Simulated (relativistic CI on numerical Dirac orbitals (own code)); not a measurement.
Sensitivity of the levels of Fl35+ to α and to the nuclear radius

Computed by Dirac-Coulomb-Breit CI, KLI orbitals optimised for each configuration, derivatives by finite differences, unscaled Slater integrals, QED left out (own radial code, finite nucleus).

Configuration list (outside the closed core [Xe] 4f14): 5d¹⁰5f, 5d¹⁰6s, 5d⁹5f², 5d¹⁰6p, 5d⁹6s², 5d⁹5f6s, 5d¹⁰6d, 5d⁹6s6p. Levels of other configurations are missing.

With x = (α/α₀)² − 1 an excitation energy changes as ω = ω₀ + qx; K = 2q/ω₀ is the relative enhancement. Terms are leading LS components, so labels can repeat. The field-shift factor is F = δν/δ⟨r²⟩ for the transition from the lowest level.

Lowest level 5d¹⁰5f ²F°5/2.

| Level | ω₀ (cm⁻¹) | q (cm⁻¹) | F (GHz/fm²) |
| --- | --- | --- | --- |
| 5d¹⁰5f ²F°7/2 | 83515 | 70510 | 56.7 |
| 5d¹⁰6s ²S1/2 | 257278 | -1.992e+06 | 15600 |
| 5d¹⁰6p ²P°1/2 | 699259 | -1.88e+06 | 4000 |
| 5d¹⁰6p ²P°3/2 | 1555286 | -343900 | 523 |
| 5d⁹5f² ⁴F5/2 | 1656513 | -7236 | 348 |
| 5d⁹5f² ⁴F3/2 | 1657625 | -2153 | 351 |
| 5d⁹5f² ⁴G7/2 | 1674512 | -5545 | 351 |
| 5d⁹5f² ²K13/2 | 1689958 | -10290 | 350 |
| 5d⁹5f² ⁴H9/2 | 1696152 | -8398 | 352 |
| 5d⁹5f² ⁴G5/2 | 1696683 | -5168 | 356 |
| 5d⁹5f² ⁴I11/2 | 1706728 | -9335 | 353 |
| 5d⁹5f² ⁴D3/2 | 1713529 | -2192 | 357 |
| 5d⁹5f² ⁴G7/2 | 1718533 | -5710 | 356 |
| 5d⁹5f² ⁴P1/2 | 1726688 | -1852 | 359 |
| 5d⁹5f² ⁴F7/2 | 1733147 | 61090 | 402 |
| 5d⁹5f² ²H9/2 | 1734353 | -7257 | 357 |
| 5d⁹5f² ⁴F9/2 | 1750266 | 64660 | 406 |
| 5d⁹5f² ⁴F5/2 | 1755394 | 63950 | 405 |
| 5d⁹5f² ⁴K15/2 | 1757498 | 60120 | 404 |
| 5d⁹5f² ²G7/2 | 1762065 | 63600 | 407 |
| 5d⁹5f² ⁴H11/2 | 1764877 | 61310 | 406 |
| 5d⁹5f² ⁴D5/2 | 1771484 | 20720 | 391 |
| 5d⁹5f² ⁴H13/2 | 1772445 | 60780 | 407 |

At this charge transitions that keep the count of f electrons are usually good to a few per cent. Terms inside the open d or f shell come out 10 to 20 % too wide with unscaled integrals. Levels that differ in their count of f electrons can be misplaced by several ten thousand cm⁻¹, since the correlation energy of f electrons is missing or only estimated; rates across such gaps can be off by orders of magnitude.

(1) Which transition from the lowest level has the largest |K|?

## Answers

(1) 5d¹⁰6s ²S1/2 at 257278 cm⁻¹, K = -15.5.
